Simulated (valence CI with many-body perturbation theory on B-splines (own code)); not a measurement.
## Hyperfine factors and g values of Cn⁸¹⁺

Computed by relativistic CI+MBPT: three valence electrons over a frozen Dirac-Fock core [Ar] 3d10, a basis of 11 s, 11 p, 9 d, 7 f, 5 g, 2 h, 1 i functions for each j, with the one-electron correlation potential Σ1, the two-electron term Σ2, the three-electron term Σ3, Breit, model QED; selected CI, second order for the rest (own B-spline code, finite nucleus).

The last digits are not significant, and no measured levels were compared; by estimate large intervals hold to a few tenths of a per cent, small ones and those within an open d or f shell to about a per cent. The start configuration was taken from a lighter ion of the sequence.

A/g_I is the dipole constant over the nuclear g factor μ/I (μ in nuclear magnetons, uniformly magnetised nucleus), B/Q the quadrupole constant per barn. Both hold the static response of the core; the bare values leave it out. Large factors of s and p1/2 electrons are usually good to 5 to 10 %; those of open d and f shells near neutrality can be off by tens of per cent, and small factors of p3/2, d and f electrons come from cancelling terms and can be off by a factor of two or in sign, in half-filled shells by more. B is blank for J = 1/2, where it vanishes, and for nearly pure S terms. Energies count from the lowest level.

Levels are named by their leading jj configuration (3d3/2^4 stands for four electrons in 3d with j = 3/2), which in mixed levels can hold well under half, so a name can repeat and another be missing. Letters in brackets count levels of one name in rising energy.

| Level | E (eV) | g | A/g_I (MHz) | A/g_I bare | B/Q (MHz/b) | B/Q bare |
| --- | --- | --- | --- | --- | --- | --- |
| (4s^2 4p1/2) J=1/2 | 0.0 | 0.643 | 9410000 | 9190000 |  |  |
| (4s 4p1/2^2) J=1/2 | 210.7 | 2.018 | 2.15e+07 | 2.10e+07 |  |  |
| (4s^2 4p3/2) J=3/2 | 964.7 | 1.319 | 308000 | 296000 | 744000 | 728000 |
| (4s 4p1/2 4p3/2) J=3/2 [a] | 1148.7 | 1.607 | 3790000 | 3690000 | 614000 | 601000 |
| (4s 4p1/2 4p3/2) J=5/2 | 1164.9 | 1.321 | 6360000 | 6210000 | 677000 | 662000 |
| (4s 4p1/2 4p3/2) J=3/2 [b] | 1184.4 | 1.018 | 929000 | 904000 | 330000 | 323000 |
| (4s 4p1/2 4p3/2) J=1/2 | 1187.6 | 1.305 | -9780000 | -9550000 |  |  |
| (4s^2 4d3/2) J=3/2 | 1273.4 | 0.795 | 122000 | 123000 | 148000 | 146000 |
| (4p1/2^2 4p3/2) J=3/2 | 1394.3 | 1.303 | 409000 | 392000 | 701000 | 686000 |
| (4s 4p1/2 4d3/2) J=3/2 [a] | 1441.4 | 0.515 | -1450000 | -1410000 | 136000 | 134000 |
| (4s^2 4d5/2) J=5/2 | 1443.0 | 1.188 | 85100 | 85300 | 132000 | 129000 |
| (4s 4p1/2 4d3/2) J=5/2 | 1457.5 | 1.005 | 6270000 | 6120000 | 108000 | 108000 |
| (4s 4p1/2 4d3/2) J=1/2 | 1480.8 | 0.424 | -1.00e+07 | -9800000 |  |  |
| (4s 4p1/2 4d3/2) J=3/2 [b] | 1485.9 | 1.226 | 5680000 | 5540000 | 92400 | 91000 |
| (4s 4p1/2 4d5/2) J=5/2 [a] | 1628.6 | 1.349 | 1740000 | 1700000 | 125000 | 122000 |
| (4s 4p1/2 4d5/2) J=7/2 | 1642.0 | 1.225 | 4430000 | 4320000 | 73400 | 71500 |
| (4s 4p1/2 4d5/2) J=5/2 [b] | 1652.1 | 1.033 | 169000 | 169000 | 125000 | 122000 |
| (4s 4p1/2 4d5/2) J=3/2 | 1654.6 | 1.121 | -6010000 | -5860000 | 67300 | 65800 |
| (4p1/2^2 4d3/2) J=3/2 | 1681.8 | 0.781 | 158000 | 155000 | 142000 | 140000 |
| (4s^2 4f5/2) J=5/2 | 1749.5 | 0.845 | 25200 | 30100 | 44800 | 40000 |
| (4s^2 4f7/2) J=7/2 | 1806.0 | 1.131 | 58800 | 59800 | 48500 | 40300 |
| (4p1/2^2 4d5/2) J=5/2 | 1866.9 | 1.184 | -13900 | -8010 | 111000 | 108000 |
| (4s 4p1/2 4f5/2) J=5/2 [a] | 1932.5 | 0.694 | -1140000 | -1100000 | 41700 | 37100 |
| (4s 4p1/2 4f5/2) J=7/2 | 1946.5 | 0.985 | 4410000 | 4300000 | -2060 | -5770 |
| (4s 4p1/2 4f5/2) J=5/2 [b] | 1954.9 | 1.057 | 2890000 | 2820000 | 64100 | 60000 |
| (4s 4p1/2 4f5/2) J=3/2 | 1955.5 | 0.650 | -6130000 | -5980000 | 6320 | 4070 |
| (4s 4p1/2 4f7/2) J=7/2 [a] | 1992.5 | 1.219 | 886000 | 869000 | 38200 | 30100 |
| (4s 4p1/2 4f7/2) J=9/2 | 2006.6 | 1.174 | 3460000 | 3380000 | -16100 | -23000 |
| (4s 4p1/2 4f7/2) J=7/2 [b] | 2011.0 | 1.048 | 173000 | 173000 | 77800 | 70000 |
| (4s 4p1/2 4f7/2) J=5/2 | 2013.9 | 1.067 | -4250000 | -4150000 | 10800 | 5140 |
| (4s 4p3/2^2) J=5/2 | 2121.9 | 1.445 | 4570000 | 4450000 | 74100 | 72600 |
| (4s 4p3/2^2) J=1/2 | 2151.4 | 1.962 | 2.16e+07 | 2.11e+07 |  |  |
| (4s 4p3/2^2) J=3/2 | 2156.5 | 1.187 | -3930000 | -3850000 | -57500 | -56400 |
| (4p1/2^2 4f5/2) J=5/2 | 2170.0 | 0.843 | 41600 | 42800 | 19400 | 15200 |
| (4p1/2^2 4f7/2) J=7/2 | 2230.4 | 1.131 | 14600 | 19900 | 14300 | 6600 |
| (4p1/2 4p3/2^2) J=3/2 | 2350.1 | 1.447 | -1410000 | -1390000 | 16100 | 15800 |
| (4p1/2 4p3/2^2) J=5/2 | 2352.5 | 1.180 | 2260000 | 2200000 | 14300 | 14100 |
| (4p1/2 4p3/2^2) J=1/2 | 2367.1 | 0.652 | 9510000 | 9270000 |  |  |
| (4s 4p3/2 4d3/2) J=3/2 [a] | 2421.9 | 1.260 | 2010000 | 1960000 | 5330 | 4340 |
| (4s 4p3/2 4d3/2) J=1/2 [a] | 2422.5 | 2.183 | 9750000 | 9510000 |  |  |

Time and hardware: the calculation behind this took 3.1 min of wall time on one thread of Intel Xeon Platinum 8488C (Sapphire Rapids). The host was shared with other jobs.
